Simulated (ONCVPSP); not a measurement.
Building the ONCV potential for nitrogen (PBE, scalar-relativistic).

The input file (ONCVPSP 4.0.1):

```
# ATOM AND REFERENCE CONFIGURATION
# atsym  z   nc   nv     iexc    psfile
  N 7.00    1    2        4      upf
#
#   n    l    f
    1    0    2.00
    2    0    2.00
    2    1    2.00
#
# PSEUDOPOTENTIAL AND OPTIMIZATION
# lmax
    2
#
#   l,   rc,      ep,       ncon, nbas, qcut
    0    0.75    0.00    5    8    8.40
    1    2.25    0.00    4    7    4.80
    2    2.05    0.03    4    8    5.40
#
# LOCAL POTENTIAL
# lloc, lpopt,  rc(5),   dvloc0
    4    5    0.70    3.00
#
# VANDERBILT-KLEINMAN-BYLANDER PROJECTORs
# l, nproj, debl
    0    2    2.70
    1    2    2.00
    2    2    0.70
#
# MODEL CORE CHARGE
# icmod, fcfact, rcfact
    2    0.50    1.15
#
# LOG DERIVATIVE ANALYSIS
# epsh1, epsh2, depsh
   -3.00    5.00    0.02
#
# OUTPUT GRID
# rlmax, drl
    6.00    0.01
#
# TEST CONFIGURATIONS
# ncnf
    4
# nvcnf
#   n    l    f
    2
    2    0    2.00
    2    1    3.00
#
    2
    2    0    2.00
    2    1    1.00
#
    2
    2    0    2.00
    2    1    0.00
#
    2
    2    0    2.00
    2    1    2.50
#
```

Command:

```bash
oncvpsp.x < N.dat > N.out
```

Output (shortened: citation, most of the input echo, consistency checks and plot data are left out):

```
ONCVPSP  (Optimized Norm-Conservinng Vanderbilt PSeudopotential)
scalar-relativistic version 4.0.1

#   n    l    f        energy (Ha)
    1    0    2.00    -1.4761442E+01
    2    0    2.00    -1.1929640E+00
    2    1    2.00    -7.6027961E-01

Reference configufation results
  iterations    22
  all-electron total energy (Ha)   -5.39535657D+01

Begin loop to  construct optimized pseudo wave functions
and semi-local pseudopoentials for all angular momenta

   Wellstate for l =  0  n =  4
     eigenvalue =   1.5070
     asymptotic potential =   2.0070
     half-point radius =  3.2250

Calculating optimized projector #   1

 for l=   0

    Fraction of norm inside rc  0.161948
    Optimizing pswf for qcut=   8.41 a_B^-1,  ecut=  35.32 Ha
    Residual kinetic energy error=  5.65D-03 Ha

    Energy error per electron        Cutoff
         Ha          eV             Ha
         0.01000     0.27211       20.91
         0.00100     0.02721      230.65
         0.00010     0.00272      290.45
         0.00001     0.00027      326.52

Calculating optimized projector #   2

 for l=   0

    Fraction of norm inside rc  0.035383
    Optimizing pswf for qcut=   8.41 a_B^-1,  ecut=  35.32 Ha
    Residual kinetic energy error=  3.45D-03 Ha

    Energy error per electron        Cutoff
         Ha          eV             Ha
         0.01000     0.27211       23.57
         0.00100     0.02721       76.69
         0.00010     0.00272      353.29
         0.00001     0.00027      413.15

   Wellstate for l =  1  n =  4
     eigenvalue =   1.2397
     asymptotic potential =   1.7397
     half-point radius =  3.8457

Calculating optimized projector #   1

 for l=   1

    Fraction of norm inside rc  0.917815
    Optimizing pswf for qcut=   4.80 a_B^-1,  ecut=  11.50 Ha
    Residual kinetic energy error=  6.00D-04 Ha

    Energy error per electron        Cutoff
         Ha          eV             Ha
         0.01000     0.27211        8.70
         0.00100     0.02721       11.25
         0.00010     0.00272       25.51
         0.00001     0.00027       31.66

Calculating optimized projector #   2

 for l=   1

    Fraction of norm inside rc  0.265216
    Optimizing pswf for qcut=   4.80 a_B^-1,  ecut=  11.50 Ha
    Residual kinetic energy error=  8.20D-03 Ha

    Energy error per electron        Cutoff
         Ha          eV             Ha
         0.01000     0.27211       11.24
         0.00100     0.02721       29.18
         0.00010     0.00272       39.06
         0.00001     0.00027       44.74

   Wellstate for l =  2  n =  3
     eigenvalue =   0.0300
     asymptotic potential =   0.5300
     half-point radius =  6.6006

   Wellstate for l =  2  n =  4
     eigenvalue =   0.7300
     asymptotic potential =   1.2300
     half-point radius =  4.8851

Calculating optimized projector #   1

 for l=   2

    Fraction of norm inside rc  0.073949
    Optimizing pswf for qcut=   5.40 a_B^-1,  ecut=  14.58 Ha
    Residual kinetic energy error=  2.62D-06 Ha

    Energy error per electron        Cutoff
         Ha          eV             Ha
         0.01000     0.27211        2.66
         0.00100     0.02721        6.26
         0.00010     0.00272        9.87
         0.00001     0.00027       12.94

Calculating optimized projector #   2

 for l=   2

    Fraction of norm inside rc  0.223831
    Optimizing pswf for qcut=   5.40 a_B^-1,  ecut=  14.58 Ha
    Residual kinetic energy error=  3.53D-05 Ha

    Energy error per electron        Cutoff
         Ha          eV             Ha
         0.01000     0.27211        6.21
         0.00100     0.02721       10.10
         0.00010     0.00272       13.29
         0.00001     0.00027       17.61

Construct Vanderbilt / Kleinmman-Bylander projectors

B matrix Hermiticity error, ll=   0
   1   2   -9.8344E-05

  Orthonormal projector coefficients -7.1386E+01  7.0367E+00

B matrix Hermiticity error, ll=   1
   1   2   -5.3689E-05

  Orthonormal projector coefficients -2.4106E+00 -1.2870E+00

B matrix Hermiticity error, ll=   2
   1   2    6.4166E-06

  Orthonormal projector coefficients -4.0702E+00 -1.0090E+00

Model core correction analysis
  based on d2Exc/dn_idn_j

d2excae - all-electron derivatives

   -6.184643D-02   -5.526544D-02
   -5.527002D-02   -5.439285D-02

d2excps - pseudofunction derivatives with no core correction

   -6.167616D-02   -5.640249D-02
   -5.640374D-02   -5.496611D-02

rms 2nd derivative error    8.567102E-04

amplitude prefactor, scale prefactor
   11.3142    1.1803

d2excps - pseudofunction derivatives with core correction

   -6.079054D-02   -5.673226D-02
   -5.673295D-02   -5.532550D-02

rms 2nd derivative error    1.252641E-03

Pseudoatom total energy   -8.969344

Diagnostic tests using Vanderbilt-Kleinman-Bylander pseudopotentials
  1 or more projectors used as specified by nproj input data

   l    rcore       rmatch      e in        delta e   norm test  slope test

   0   0.7525286   0.7753770  -1.1929640  -0.0000004   1.0000534   1.0000355
   0   0.7525286   0.7753770   1.5070360   0.0000800   1.0002068   1.0002068

   1   2.2623066   2.3309951  -0.7602796  -0.0000006   1.0000277   1.0000303
   1   2.2623066   2.3309951   1.2397204   0.0000084   1.0000395   1.0000395

   2   2.0558137   2.1182327   0.0300000   0.0000034   1.0000247   1.0000247
   2   2.0558137   2.1182327   0.7300000   0.0000054   1.0000553   1.0000553

 Testing for bound ghosts
   n   l    E NL Schr. Eq   E Basis Diag.   E Cutoff

       0                      -11.113537    458.58  WARNING - GHOST(-)
   1   0       -1.192964       -1.023278    458.58

   2   1       -0.760280       -0.760226     43.61

   3   2       -0.070489        0.039831     80.84

 Testing for highly-localized positive-energy ghosts
       l    <radius>/rc     E Basis Diag.   E Cutoff

Test configuration 0

   n   l     f        eae           eps        diff
   1   0  2.0000  -14.76144207
   2   0  2.0000   -1.19296401   -1.19296440   -3.87D-07
   2   1  2.0000   -0.76027961   -0.76028022   -6.14D-07

    Total energies and differences
      AE_ref= -5.39535657D+01  AE_tst= -5.39535657D+01  dif=  0.00D+00
      PS_ref= -8.96934384D+00  PS_tst= -8.96934384D+00  dif=  8.88D-15
      PSP excitation error= -8.88D-15

Test configuration 1

   n   l     f        eae           eps        diff
   1   0  2.0000  -14.13822183
   2   0  2.0000   -0.68290674   -0.68181334    1.09D-03
   2   1  3.0000   -0.26054783   -0.26837030   -7.82D-03

    Total energies and differences
      AE_ref= -5.39535657D+01  AE_tst= -5.44530351D+01  dif= -4.99D-01
      PS_ref= -8.96934384D+00  PS_tst= -9.47480354D+00  dif= -5.05D-01
      PSP excitation error=  5.99D-03

Test configuration 2

   n   l     f        eae           eps        diff
   1   0  2.0000  -15.57681778
   2   0  2.0000   -1.80659260   -1.78914998    1.74D-02
   2   1  1.0000   -1.37852229   -1.33894304    3.96D-02

    Total energies and differences
      AE_ref= -5.39535657D+01  AE_tst= -5.28932188D+01  dif=  1.06D+00
      PS_ref= -8.96934384D+00  PS_tst= -7.92556825D+00  dif=  1.04D+00
      PSP excitation error=  1.66D-02

Test configuration 3

   n   l     f        eae           eps        diff
   1   0  2.0000  -16.56788995
   2   0  2.0000   -2.50354763   -2.44184030    6.17D-02

    Total energies and differences
      AE_ref= -5.39535657D+01  AE_tst= -5.11629894D+01  dif=  2.79D+00
      PS_ref= -8.96934384D+00  PS_tst= -6.27258297D+00  dif=  2.70D+00
      PSP excitation error=  9.38D-02

Test configuration 4

   n   l     f        eae           eps        diff
   1   0  2.0000  -14.42426517
   2   0  2.0000   -0.92317286   -0.92438355   -1.21D-03
   2   1  2.5000   -0.49404580   -0.50105134   -7.01D-03

    Total energies and differences
      AE_ref= -5.39535657D+01  AE_tst= -5.42658563D+01  dif= -3.12D-01
      PS_ref= -8.96934384D+00  PS_tst= -9.28369351D+00  dif= -3.14D-01
      PSP excitation error=  2.06D-03
```

Note: ghosts flagged at negative energy: s at -302.4 eV; no localised positive-energy state flagged. A true bound ghost makes a file unfit for plane-wave use.

The run took about 4.1 s on one core of a shared server CPU.
